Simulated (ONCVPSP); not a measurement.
**Am, ONCV: configuration errors across variants**

americium (Am), optimised norm-conserving Vanderbilt (ONCV), made with ONCVPSP 4.0.1 (PBE, scalar-relativistic). Core [Xe] 4f14 5d10, reference 5f7 6s2 6p6 7s2. Waves: 6s+7s: rc 2.40 bohr, ncon 4, nbas 8, qcut 4.8 1/bohr, 2 projectors; 6p: rc 2.35 bohr, ncon 3, nbas 6, qcut 5.8 1/bohr, 2 projectors, debl 0.7 Ha; d scattering state at 0.03 Ha: rc 2.35 bohr, ncon 4, nbas 9, qcut 3.5 1/bohr, 2 projectors, debl 0.6 Ha; 5f: rc 1.65 bohr, ncon 4, nbas 9, qcut 8.7 1/bohr, 2 projectors, debl 1.5 Ha. Local part: polynomial inside 1.35 bohr (lpopt 5, dvloc0 3 Ha). Core correction: none.

In the p channel the program set the typed energies aside and used -0.840, 0.250 Ha. In the d channel the program set the typed energies aside and used 0.050, 0.650 Ha.

All-electron excitation energies from the reference (eV): (1) 5f7 6s2 6p6 7s1 6.393; (2) 5f7 6s2 6p6 7s0 18.268; (3) 5f7 6s2 6p6 6d0.5 7s1.5 1.355.

1 further variants failed, have other tests or too few solved ones, and are left out.

Errors AE − PS in meV (a dash: test not solved or not reliable):

```tsv
change	(1)	(2)	(3)	bound ghosts	GHOST(+) flags above zero
base	-4.0	-9.0	-3.1	none	s
p: nbas 8	-4.0	-9.0	-3.1	none	s, p
d: qcut 2	-4.0	-9.0	-3.1	none	s
```

Q: Give the same row for: p: rc 1.92.

A: -4.0, -8.8, -3.1; bound ghosts: none; GHOST(+) flags above zero: s, p.

Cost: 4 timed runs behind this took 6.8 to 6.9 s of wall time each, on one thread (processor not recorded).
